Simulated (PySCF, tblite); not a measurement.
## cyanamide and hydrogen selenide

A gas-phase complex of cyanamide and hydrogen selenide; neutral, singlet. The structure comes from a short search (6 tight-binding starts) and was relaxed by PBE0-D3(BJ)/def2-SVPD; another way of binding may lie lower. Frequencies by PBE0-D3(BJ)/def2-SVPD show no clear imaginary mode.

Parts: 1 = cyanamide (N#CN), atoms 1–5; 2 = hydrogen selenide ([SeH2]), atoms 6–8.

Coordinates in Å:
```
N1     -0.768    0.260    0.558
C2      0.284   -0.125   -0.159
N3      1.214   -0.487   -0.750
H4     -1.627   -0.259    0.438
H5     -0.879    1.250    0.730
Se6     2.782   -2.790   -3.142
H7      3.323   -3.662   -2.091
H8      2.330   -1.794   -2.150
```

```json
{"contact": "H8···N3", "kind (by geometry)": "hydrogen bond", "distance (Å)": "2.217", "angle (°)": "167"}
```

Interaction energies are complex less parts, with the parts frozen as they stand in it; counterpoise-corrected, in kcal/mol (PySCF).

Question: Give the interaction energy at each level run.

Answer: 
```json
{"level": "wB97M-D3(BJ)/def2-TZVPD", "interaction": "-2.31", "superposition error removed": "-0.12"}
{"level": "PBE0-D3(BJ)/def2-TZVPD", "interaction": "-2.90", "superposition error removed": "-0.11"}
```

Question: What holds them together? Decompose the wB97M-D3(BJ)/def2-TZVPD energy: frozen parts, their antisymmetrised product, then relaxation.

Answer: electrostatic -4.6, Pauli repulsion +5.3, orbital relaxation -2.4, dispersion correction -0.7 kcal/mol, which sum to the value before the counterpoise correction; the Pauli term holds the exchange-correlation of the frozen density too. Of the attraction, 60 % is electrostatic, 31 % is orbital relaxation, 10 % is dispersion correction.

The parts were also relaxed and run alone, at the levels used for the complex: vibrations by PBE0-D3(BJ)/def2-SVPD; shieldings by PBE0/pcSseg-2; core levels by delta-SCF with SCAN, pcX-2 on the ionised atom and pcseg-1 elsewhere, spin-free X2C.

Values alone: Se6–H8 bond (Å): 1.470; stretch carried by H8 (cm⁻¹, harmonic): 2463, 2480; its infrared intensity (km/mol): 6, 6; shielding of H8 (ppm): 30.03; shielding of N3 (ppm): 15.5; shielding of Se6 (ppm): 2111.9; N1 1s core level (eV): 407.68.

Question: How do these values change when the complex forms?

Answer: 
| property | alone | in the complex | change |
| --- | --- | --- | --- |
| Se6–H8 bond (Å) | 1.470 | 1.476 | +0.006 |
| stretch carried by H8 (cm⁻¹, harmonic) | 2463, 2480 | 2404 | -68 from the mean |
| its infrared intensity (km/mol) | 6, 6 | 182 |  |
| shielding of H8 (ppm) | 30.03 | 27.53 | -2.50 |
| shielding of N3 (ppm) | 15.5 | 19.9 | +4.4 |
| shielding of Se6 (ppm) | 2111.9 | 2142.6 | +30.7 |
| N1 1s core level (eV) | 407.68 | 407.87 | +0.19 |

Shieldings and excitations lack spin-orbit coupling, which matters at and next to atoms heavier than Zn.

The 5 runs behind this took 12 min in all, one thread each of Arm Neoverse N1 on a shared host, launched as `OMP_NUM_THREADS=1 python cluster_run.py task.json out`.
